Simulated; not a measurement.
## Strength of the C–B bond: C3H9B → C2H6B + CH3

Species: C3H9B `CBCC`, singlet; C2H6B `[BH]CC`, doublet; CH3 (methyl radical) `[CH3]`, doublet. 

Shapes, held fixed at every level: PBE0-D4/def2-TZVP. Flexible molecules stand in one conformer, not always the lowest. Programs: an electronic-structure code. The zero-point and thermal change to 298 K, harmonic and unscaled (PBE0-D4/def2-TZVP), is -20.8 kJ/mol.

| level | kind | ΔH(298 K) (kJ/mol) | less CCSD(T)/CBS estimate | core time (sum over the molecules) |
| --- | --- | --- | --- | --- |
| PBE-D4/def2-TZVPP | GGA | +430.9 | -4.9 | 11 s |
| r2SCAN-D4/def2-TZVPP | meta-GGA | +406.7 | -29.1 | 19 s |
| B3LYP-D4/def2-TZVPP | global hybrid | +420.2 | -15.6 | 17 s |
| BHLYP-D4/def2-TZVPP | global hybrid | +413.6 | -22.2 | 15 s |
| r2SCAN0-D4/def2-TZVPP | global hybrid | +405.8 | -30.0 | 20 s |
| B2PLYP/def2-TZVPP | double hybrid | +420.7 | -15.1 | 22 s |
| CCSD(T)/def2-SVP | coupled cluster or CI | +423.3 | -12.5 | 15 s |
| CCSD(T)/CBS estimate | coupled cluster or CI | +435.8 | 0.0 | 14 min |

The highest level, CCSD(T)/CBS estimate, gives ΔH(298 K) = +435.8 kJ/mol; the levels span +405.8 to +435.8. The column of differences is taken from that level and isn't an error. No measured value is set beside it here. Open shells run unrestricted unless RO is named. The CBS estimate extrapolates MP2 from def2-TZVPP and def2-QZVPP and adds CCSD(T) − MP2 in the triple-zeta set, cores frozen. Core time is wall time times threads, on shared x86 and Arm servers, and rough.

Run times: 24 of the runs behind this (inputs of 4 to 13 atoms) needed 0.35 s to 2.7 min of wall time each (median 3.4 s), on 2 threads (processor not recorded). Among them: PBE-D4/def2-TZVPP single point (3 runs), 0.45 to 2.8 s each; PBE0-D4/def2-TZVP vibrational analysis (3 runs), 3.1 s to 2.7 min each. The times give a sense of scale, and aren't a controlled comparison. The program was a development build.
